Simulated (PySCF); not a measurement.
The PySCF input:
```python
from pyscf import gto, scf, dft, tdscf

mol = gto.M(
    atom='''
C    -0.011093   -0.010052    0.658198
Cl    0.000761    1.668324   -0.051984
Cl    1.445327   -0.832289   -0.065826
Cl   -1.442173   -0.832488   -0.114495
''',
    basis='6-31g',
    charge=-1,
    spin=0,
    verbose=4,
)

mf = dft.RKS(mol)
mf.xc = 'pbe0'
mf.kernel()
td = mf.TDA()
td.nstates = 5
td.kernel()
td.analyze()
```

Question: Predict the HOMO energy from PBE0/6-31G, TDA (PySCF).

Answer: -0.11 eV. 6-31G lacks the diffuse functions that an anion needs, so this level depends strongly on the basis.

Question: Predict the lowest singlet excitation energy found from PBE0/6-31G, TDA.

Answer: 3.35 eV. This is far more than the HOMO's binding energy at this level, so the state lies in the detachment continuum and its energy depends on the compact basis.

Question: What is the computed nuclear repulsion energy (PBE0/6-31G, TDA)?

Answer: 247.7184 Eh

Question: What total energy does PBE0/6-31G, TDA give?

Answer: -1418.069737 Ha
